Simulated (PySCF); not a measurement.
Several molecules and their computed UV-vis stick spectra, shuffled. Level of theory: PySCF, TDDFT B3LYP/def2-SVPD, vertical, gas phase, core orbitals frozen in the response. Geometries: GFN2-xTB; one conformer of each isolated species. Triplets are in the Tamm–Dancoff approximation.

A. `CCC(=O)NC`
B. `CC(C)C(N)=O`
C. `Cl/C=C(\C)[SiH2]C#N`

Lowest singlet levels (six at most, fewer where fewer were computed) with oscillator strengths:

1. 213 nm (f 0.001); 198 nm (f 0.000); 194 nm (f 0.008); 176 nm (f 0.124); 171 nm (f 0.002); 171 nm (f 0.013); T1 5.36 eV
2. 213 nm (f 0.042); 202 nm (f 0.078); 198 nm (f 0.251); 188 nm (f 0.003); 188 nm (f 0.001); 179 nm (f 0.013); T1 4.10 eV
3. 219 nm (f 0.001); 195 nm (f 0.015); 183 nm (f 0.010); 172 nm (f 0.017); 165 nm (f 0.028); 163 nm (f 0.013); T1 5.21 eV

Question: Which spectrum belongs to which structure?

Answer: 1 = A, 2 = C, 3 = B.
- A: S1 at 5.83 eV, HOMO→LUMO+1 (97%); S1 has the pattern of n→π* at C=O; HOMO -7.10 and LUMO 0.16 eV; point group Cs, 1 of its 6 listed states under f = 0.0005.
- B: S1 at 5.67 eV, HOMO→LUMO+1 (79%), HOMO→LUMO (18%); S1 has the pattern of n→π* at C=O; HOMO -7.09 and LUMO 0.10 eV.
- C: S1 at 5.83 eV, HOMO→LUMO+1 (58%), HOMO→LUMO (39%); Löwdin shares by element: HOMO carbon 59% or more, chlorine 30%; LUMO carbon 49% or more, silicon 11%, chlorine 9% (atoms not listed hold the other 30%); HOMO -7.62 and LUMO -1.25 eV.
A and C have S1 within 0.01 eV of each other; their strongest listed levels stand at 7.03 eV (f 0.124) and 6.27 eV (f 0.251).

Cost: 3 timed runs behind this (TDDFT B3LYP/def2-SVPD; inputs of 13 to 15 atoms) took 28 to 31 s of wall time each, on one thread (processor not recorded).
